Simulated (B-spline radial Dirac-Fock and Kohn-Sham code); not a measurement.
Binding energies of Bh⁸⁸⁺

System: Bh⁸⁸⁺, 1s2 2s2 2p6 3s2 3p6 3d1 (predicted ground configuration); nuclear rms radius 5.9733 fm (A = 270).

The run's input, task.json:

```json
{"items": [{
  "Z": 107,
  "q": 88,
  "cfg": [[1, 0, 2], [2, 0, 2], [2, 1, 6], [3, 0, 2], [3, 1, 6], [3, 2, 1]],
  "A": 270,
  "rrms": 5.9733,
  "do": ["binding"]
}]}
```

Launch: `python xray_run.py task.json out`

Calculated with a radial atomic solver, using multi-electron Dirac-Fock with separately optimised hole states, Breit and Lamb-shift corrections added in first order. Correlation energy is missing from these numbers. Energies are counted from the vacuum level.

All terms are in eV, carry their sign (relaxation lowers the binding energy) and add up to the binding energy; ⟨r⟩ is the mean radius of the orbital in the initial state.

| subshell | −ε (Koopmans) | relaxation | Gaunt | retardation | self-energy | vacuum polarisation | binding energy | ⟨r⟩ (bohr) |
| --- | --- | --- | --- | --- | --- | --- | --- | --- |
| 1s | 178728.0 | -51.61 | -916.77 | 89.00 | -656.46 | 210.42 | 177402.5 | 0.011 |
| 2s | 42286.6 | -12.06 | -121.10 | 9.88 | -122.87 | 39.19 | 42079.6 | 0.044 |
| 2p1/2 | 41327.1 | -16.89 | -194.14 | 12.09 | -23.22 | 8.32 | 41113.3 | 0.034 |
| 2p3/2 | 32812.7 | -10.56 | -106.29 | 27.08 | -12.10 | -0.89 | 32709.9 | 0.047 |
| 3s | 16414.2 | -1.58 | -30.75 | 3.30 | -31.72 | 10.38 | 16363.8 | 0.111 |
| 3p1/2 | 16017.1 | -2.15 | -47.90 | 3.39 | -7.30 | 2.56 | 15965.7 | 0.102 |
| 3p3/2 | 13735.1 | -1.31 | -27.41 | 8.07 | -4.33 | -0.24 | 13709.9 | 0.121 |
| 3d | 13050.0 | -1.69 | -15.21 | 3.17 | 0.35 | -0.26 | 13036.4 | 0.108 |

For the deepest level, K (1s), the Breit terms make up -0.467 % of the binding energy, QED -0.251 % and orbital relaxation -0.029 %.

Spin-orbit splittings: 2p 8403.4 eV, 3p 2255.8 eV.

Going to the tabulated ground configuration of the next ion removes an electron from M4,5 (3d), computed at 13036.4 eV. NIST lists 13300 ± 300 eV as the ionisation energy of this species (theoretical), +263.62 eV from the computed value, within the stated uncertainty.
